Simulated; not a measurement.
Reactions of FH₃OSi₂, SMILES `F[Si]O[SiH3]`.

Isolated molecules relaxed with PBE0-D4/def2-TZVP; ΔE leaves out vibrations. CBS: MP2 limit from def2 TZ/QZ plus the TZ coupled-cluster correction, frozen cores. This one scheme is used for every species. Functionals use def2-TZVPP. Elements past krypton have def2 core potentials. For Ge, Mg, Sb, Sn, Te outer-core shells are correlated without core-valence functions, which leaves a few kJ/mol of doubt a bond. Scalar relativity is left out up to krypton. One conformer a species, not always the lowest.

```json
{"reaction": "`F[Si]O[SiH3]` + CH₃OH → `CO[Si]F` + `O[SiH3]`", "CCSD(T)/CBS(def2) (eV)": "?"}
{"reaction": "`F[Si]O[SiH3]` + `CC(C)[Te]B(O)O` → `OB(O)[Te][SiH3]` + `CC(C)O[Si]F`", "CCSD(T)/CBS(def2) (eV)": "0.79"}
{"reaction": "`F[Si]O[SiH3]` + `[CH3][Mg][OH]` → `[CH3][Mg][O][SiH3]` + `O[Si]F`", "CCSD(T)/CBS(def2) (eV)": "?"}
{"reaction": "`F[Si]O[SiH3]` + `[F][Al]([F])[O][SiH3]` → `[SiH3]O[Si]O[SiH3]` + `[F][Al]([F])[F]`", "CCSD(T)/CBS(def2) (eV)": "0.09"}
{"reaction": "`F[Si]O[SiH3]` + `C[CH2][Sn][CH2]C` → `CC[Si]O[SiH3]` + `C[CH2][Sn][F]`", "CCSD(T)/CBS(def2) (eV)": "0.70"}
{"reaction": "`F[Si]O[SiH3]` + `C=C(N)N` → `NC(N)=C[SiH3]` + `O[Si]F`", "CCSD(T)/CBS(def2) (eV)": "0.86"}
{"reaction": "`F[Si]O[SiH3]` + `[CH3][SbH2]` → `C[Si]F` + `[SiH3][O][SbH2]`", "CCSD(T)/CBS(def2) (eV)": "?"}
{"reaction": "`F[Si]O[SiH3]` + `OB(O)Cl` → `OB(Cl)O[SiH3]` + `O[Si]F`", "CCSD(T)/CBS(def2) (eV)": "0.09"}
{"reaction": "`F[Si]O[SiH3]` + `[F][GeH]([SH])[Cl]` → `F[Si]S` + `[F][GeH]([Cl])[O][SiH3]`", "CCSD(T)/CBS(def2) (eV)": "0.64"}
{"reaction": "`F[Si]O[SiH3]` + `C[CH](C)[Ge][NH2]` → `CC(C)[Si]F` + `[NH2][Ge][O][SiH3]`", "CCSD(T)/CBS(def2) (eV)": "0.71"}
```

Problem. Fill in the missing values. (Best estimate.)

Solution. The calculation gave: `F[Si]O[SiH3]` + CH₃OH → `CO[Si]F` + `O[SiH3]`: +0.09 eV; `F[Si]O[SiH3]` + `[CH3][Mg][OH]` → `[CH3][Mg][O][SiH3]` + `O[Si]F`: -0.29 eV; `F[Si]O[SiH3]` + `[CH3][SbH2]` → `C[Si]F` + `[SiH3][O][SbH2]`: +1.52 eV.

Largest T1 diagnostic: 0.015, for `F[Si]S`.

Wall times of runs on species here (4 to 16 atoms): PBE0-D4/def2-TZVPP single point (29 runs), 0.35 to 10 s each on 2 to 8 threads, plus one NVIDIA H100 GPU for 2 of the runs; PBE0-D4/def2-TZVP vibrational analysis (25 runs), 12 s to 4 min each on 2 to 8 threads, plus one NVIDIA H100 GPU for one of the runs. They ran on various AMD EPYC, Arm Neoverse and Intel Xeon processors (where recorded). Some hosts and some GPUs were shared with other jobs. The program was a development build.
